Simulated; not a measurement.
The aim was a calculation of C2H8N (SMILES CC[NH3+]), charge +1, singlet, geometry from GFN2-xTB with MP2/STO-3G.

Here is a job for the program.
Input:
```yaml
crystal:
  atoms:
    - {symbol: C, position_ang: [1.24236279, -0.39750113, -0.00322907]}
    - {symbol: C, position_ang: [0.10487807, 0.60216964, 0.01031472]}
    - {symbol: N, position_ang: [-1.20786753, -0.12281767, -0.00534211]}
    - {symbol: H, position_ang: [2.18965049, 0.13332978, 0.00819683]}
    - {symbol: H, position_ang: [1.21540996, -1.04156893, 0.87213189]}
    - {symbol: H, position_ang: [1.22024591, -1.01206128, -0.89968502]}
    - {symbol: H, position_ang: [0.14835877, 1.25030737, -0.86574484]}
    - {symbol: H, position_ang: [0.14351839, 1.22077270, 0.90769459]}
    - {symbol: H, position_ang: [-1.27417674, -0.73835213, 0.81691315]}
    - {symbol: H, position_ang: [-1.26963260, -0.71062506, -0.84798726]}
    - {symbol: H, position_ang: [-2.00174661, 0.52991014, 0.00336156]}
basis:
  gaussian:
    orbitals: STO-3G
total_charge: 1
magnetization: {spin_polarized: false}
correlation: {method: mp2}
```

The log (banner, timings and long lists left out):

```
Error: YAML parse error: error: line 2 column 3: crystal: missing field `lattice` (a structure is typed as `lattice` and `atoms`, a molecule's as `atoms` in Å alone, or read from a run's directory, `checkpoint`)
 --> <input>:2:3
  |
1 | crystal:
2 |   atoms:
  |   ^ crystal: missing field `lattice` (a structure is typed as `lattice` and `atoms`, a molecule's as `atoms` in Å alone, or read from a run's directory, `checkpoint`)
3 |     - {symbol: C, position_ang: [1.24236279, -0.39750113, -0.003229…
4 |     - {symbol: C, position_ang: [0.10487807, 0.60216964, 0.01031472…
  |
```

### Question
Find the mistake and give the fix.

### Answer
periodic was left out. The program stops before any SCF cycle: `Error: YAML parse error: error: line 2 column 3: crystal: missing field 'lattice' (a structure is typed as 'lattice' and 'atoms', a molecule's as 'atoms' in Å alone, or read from a run's directory, 'checkpoint')`. Mend: periodic: [false, false, false].
```diff
 crystal:
+  periodic: [false, false, false]
   atoms:
```
The mended run converges to -133.20908 Eh.
